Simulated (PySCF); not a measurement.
**Group charges in `O[Si@@H]1OC[C@H](O[SiH3])O1`**

C2H8O4Si2.
Numbering: `[OH:1][Si@@H:2]1[O:3][CH2:4][C@H:5]([O:6][SiH3:7])[O:8]1` (hydrogens: H9 on O1; H10 on Si2; H11, H12 on C4; H13 on C5; H14, H15, H16 on Si7)

Geometry (GFN2-xTB, Å), atoms numbered from 1 in this order:
```xyz
16
C2H8O4Si2 angstrom
O     -2.069    1.643   -0.246
Si    -1.678    0.100   -0.463
O     -1.406   -0.717    0.931
C     -0.295   -1.551    0.816
C      0.590   -1.005   -0.333
O      1.660   -0.300    0.165
Si     1.715    1.247    0.663
O     -0.212   -0.220   -1.140
H     -1.554    2.232    0.306
H     -2.723   -0.440   -1.298
H     -0.621   -2.570    0.591
H      0.266   -1.540    1.753
H      1.002   -1.826   -0.937
H      1.399    2.196   -0.405
H      0.804    1.507    1.789
H      3.113    1.254    1.062
```

Atomic charges (e) from the PBE0/pcSseg-1 density (PySCF):

| atom | Mulliken | IAO | Hirshfeld | ESP-fitted |
| --- | --- | --- | --- | --- |
| O1 | -0.5309 | -0.7704 | -0.2922 | -0.6680 |
| Si2 | +1.1243 | +1.4698 | +0.5088 | +0.9025 |
| O3 | -0.6125 | -0.6514 | -0.2426 | -0.4004 |
| C4 | +0.0814 | -0.0875 | -0.0080 | -0.2455 |
| C5 | +0.3411 | +0.2574 | +0.1106 | +0.3758 |
| O6 | -0.6182 | -0.6360 | -0.2236 | -0.4603 |
| Si7 | +0.6221 | +0.8385 | +0.3679 | +0.5880 |
| O8 | -0.6087 | -0.6474 | -0.2311 | -0.4663 |
| H9 | +0.2609 | +0.3736 | +0.1818 | +0.4337 |
| H10 | -0.1292 | -0.1675 | -0.0719 | -0.1009 |
| H11 | +0.1154 | +0.1353 | +0.0442 | +0.1308 |
| H12 | +0.1367 | +0.1577 | +0.0476 | +0.1745 |
| H13 | +0.1174 | +0.1497 | +0.0458 | +0.0730 |
| H14 | -0.0909 | -0.1430 | -0.0793 | -0.1055 |
| H15 | -0.1164 | -0.1594 | -0.0842 | -0.1216 |
| H16 | -0.0925 | -0.1192 | -0.0741 | -0.1097 |

Problem. Cut each of the bonds O1–Si2, O6–C5 and Si7–O6 in turn and sum the charges on the side of the atom named first.

Solution. In e; the other side holds the opposite charge:

| bond cut | piece | atoms | Mulliken | IAO | Hirshfeld | ESP-fitted |
| --- | --- | --- | --- | --- | --- | --- |
| O1–Si2 | OH | 2 | -0.270 | -0.397 | -0.110 | -0.234 |
| O6–C5 | SiOH3 | 5 | -0.296 | -0.219 | -0.093 | -0.209 |
| Si7–O6 | SiH3 | 4 | +0.322 | +0.417 | +0.130 | +0.251 |

Extremes among these pieces. Mulliken: lowest SiOH3 at O6, highest SiH3 at Si7; IAO: lowest OH at O1, highest SiH3 at Si7; Hirshfeld: lowest OH at O1, highest SiH3 at Si7; ESP-fitted: lowest OH at O1, highest SiH3 at Si7.

Problem. Do the schemes agree better on the pieces than on the single atoms at the cuts?

Solution. The spread between schemes averages 0.259 e for the pieces and 0.454 e for the atoms named first; it is smaller for the piece at 3 of the 3 cuts. On average they agree better on the pieces.

One conformer (not necessarily the lowest) at the GFN2-xTB geometry, without solvent, vibrations or thermal averaging.

The PBE0/pcSseg-1 NMR shielding run behind this (16 atoms in its input) needed 55 s (wall time) on one thread of Arm Neoverse N1, with a peak memory of 0.9 GiB. The host was shared with other jobs, which can slow a run.
